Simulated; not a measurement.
Input (PBE/def2-TZVP):

Input:
```yaml
crystal:
  periodic: [false, false, false]
  atoms:
    - {symbol: Re, position_ang: [-0.00000000, -0.00000000, -0.12550228]}
    - {symbol: C, position_ang: [0.00000000, 0.00000000, 1.56877855]}
basis:
  gaussian:
    orbitals: def2-TZVP
hamiltonian:
  xc: {name: PBE}
magnetization: {spin_polarized: true, initial_magnetization: 3}
relax: {f_tol: 0.003, max_steps: 100}
```

End of the output:

```
integrals: 0.01 GiB planned
522 factors; their error is unknown
mean field: 0.17 GiB planned
mean field evaluation 1: about -3146.8689 eV, gradient 6.2e1 eV
mean field evaluation 2: about -3005.4533 eV, gradient 1.4e2 eV
mean field evaluation 4: about -3161.1919 eV, gradient 2.0e1 eV
mean field evaluation 8: about -3163.1200 eV, gradient 4.7e-1 eV
mean field evaluation 16: about -3163.1158 eV, gradient 4.1e-5 eV
mean field -3163.11576341 eV, -116.2423602683 hartree, gradient 3.5e-5 eV, S^2 3.815393; 1 other end points of the search recorded, 0 dependent functions left out
the calculation of the forces begins
reference -3163.11579933 eV, -116.2423615885 hartree; 12, 9 occupied and 59, 62 virtual orbitals, 522 factors
relax step   1: F+E_penalty+E_count = -3163.11576341 eV  Δ(F+E_penalty+E_count) = +0.000e0 eV  max|allowed force component| = 4.169e-1 eV/Å  Δτ_max = 0.0000 Å  (80 SCF iters, accepted)
these checks for a lower state are left out or cut short: starts, cluster_reference, orbital_swaps, neighbouring_geometries, increment
integrals: 0.01 GiB planned
522 factors; their error is unknown
mean field: 0.17 GiB planned
mean field evaluation 32: about -3163.1225 eV, gradient 8.2e-3 eV
mean field -3163.11751977 eV, -116.2424248137 hartree, gradient 1.1e-5 eV, S^2 3.817695; 0 other end points of the search recorded, 0 dependent functions left out
the calculation of the forces begins
reference -3163.11755574 eV, -116.2424261354 hartree; 12, 9 occupied and 59, 62 virtual orbitals, 522 factors
relax step   2: F+E_penalty+E_count = -3163.11751977 eV  Δ(F+E_penalty+E_count) = -1.756e-3 eV  max|allowed force component| = 1.168e-1 eV/Å  Δτ_max = 0.0033 Å  (35 SCF iters, accepted)
these checks for a lower state are left out or cut short: starts, cluster_reference, orbital_swaps, neighbouring_geometries, increment
integrals: 0.01 GiB planned
522 factors; their error is unknown
mean field: 0.17 GiB planned
mean field -3163.11767315 eV, -116.2424304500 hartree, gradient 1.8e-5 eV, S^2 3.818625; 0 other end points of the search recorded, 0 dependent functions left out
the calculation of the forces begins
reference -3163.11770913 eV, -116.2424317723 hartree; 12, 9 occupied and 59, 62 virtual orbitals, 522 factors
relax step   3: F+E_penalty+E_count = -3163.11767315 eV  Δ(F+E_penalty+E_count) = -1.534e-4 eV  max|allowed force component| = 1.526e-3 eV/Å  Δτ_max = 0.0013 Å  (34 SCF iters, accepted)
integrals: 0.01 GiB planned
522 factors; their error is unknown
mean field: 0.17 GiB planned
mean field evaluation 64: about -3163.1177 eV, gradient 4.2e-5 eV
mean field -3163.11767315 eV, -116.2424304500 hartree, gradient 1.8e-5 eV, S^2 3.818625; 2 other end points of the search recorded, 0 dependent functions left out
the calculation of the forces begins
reference -3163.11770913 eV, -116.2424317723 hartree; 12, 9 occupied and 59, 62 virtual orbitals, 522 factors
Total energy: -3163.11770913 eV, -116.2424317723 hartree
Atom 0 at     0.000000    -0.000000    -0.130104 Å, force    -0.000000     0.000000    -0.001526 eV/Å
Atom 1 at    -0.000000     0.000000     1.573380 Å, force     0.000000    -0.000000     0.001526 eV/Å
Dipole moment:    -0.000000     0.000000    -0.722510 e Å
```

The spin state was set by rule; other spins were not relaxed.
